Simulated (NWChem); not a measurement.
```csv
,SMILES,formula,geometry optimised at
A,[CH3][La]([CH3])[F],C2H6FLa,PBE0/def2-SVP
B,F[C](F)(F)[GaH2],CH2F3Ga,PBE0/def2-SVP
C,[CH3][In]([CH3])[F],C2H6FIn,PBE0/def2-SVP
D,[CH3][Y]([CH3])[F],C2H6FY,PBE0/def2-SVP
```

Q: Rank by vertical ionisation energy (ΔSCF), lowest first, as NWChem gives it at PBE0/def2-SVP; def2 core potentials past Kr. Flexible species stand in one conformer each, which need not be the lowest.

A: A (8.10 eV), D (8.46 eV), C (9.66 eV), B (10.92 eV)
